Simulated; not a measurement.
Reactions of `CC[Si]CC`.

Gas-phase electronic energies from the program, PBE0-D4/def2-TZVP geometries. CCSD(T)/CBS is the MP2 limit (def2-TZVPP, def2-QZVPP) plus CCSD(T) − MP2 in def2-TZVPP, frozen cores. This one scheme is used for every species. DFT in def2-TZVPP. def2 core potentials past Kr. For Br, Sn outer-core shells are correlated without core-valence functions, which leaves a few kJ/mol of doubt a bond. Scalar relativity is left out up to krypton. Each species was taken in one conformer, which may not be the lowest.

| reaction | r2SCAN-D4 (eV) |
| --- | --- |
| `CC[Si]CC` + NH₃ → `CC[Si]N` + `CC` | -1.46 |
| `CC[Si]CC` + `F[SiH](F)Br` → `CC[Si]F` + `CC[SiH](F)Br` | -0.44 |
| `CC[Si]CC` + H₂ → `CC[SiH]` + `CC` | -0.28 |
| `CC[Si]CC` + `O[Si](O)(O)O` → `CCO[Si](O)(O)O` + `CC[SiH]` | 0.76 |
| `CC[Si]CC` + `CO[Si]Cl` → `CC[Si]OC` + `CC[Si]Cl` | 0.16 |
| `CC[Si]CC` + `OBF` → `CCOBF` + `CC[SiH]` | 0.73 |
| `CC[Si]CC` + H–F → `CC[Si]F` + `CC` | -1.98 |
| `CC[Si]CC` + `CO[SiH3]` → `CO[SiH2]C` + `CC[Si]C` | -0.68 |
| `CC[Si]CC` + `F[CH2][SnH3]` → `CC[Si]F` + `CC[CH2][SnH3]` | -2.55 |
| `CC[Si]CC` + `C=CCCS` → `CC[Si]S` + `C=CCCCC` | -1.52 |

Question: Give the CCSD(T)/CBS values in the same order. (Estimate.)

Answer: Computed: -1.38, -0.42, -0.29, 0.78, 0.16, 0.75, -1.88, -0.63, -2.65, -1.46 eV.

Largest T1 diagnostic: 0.014, for `CO[Si]Cl`.

Wall times of runs on species here (2 to 18 atoms): PBE0-D4/def2-TZVPP single point (25 runs), 0.05 to 11 s each on 2 to 4 threads, plus one NVIDIA H100 GPU for 2 of the runs; PBE0-D4/def2-TZVP vibrational analysis (20 runs), 0.15 s to 6.8 min each on 2 to 4 threads. They ran on various AMD EPYC, Arm Neoverse and Intel Xeon processors (where recorded). Some hosts and some GPUs were shared with other jobs. The program was a development build.
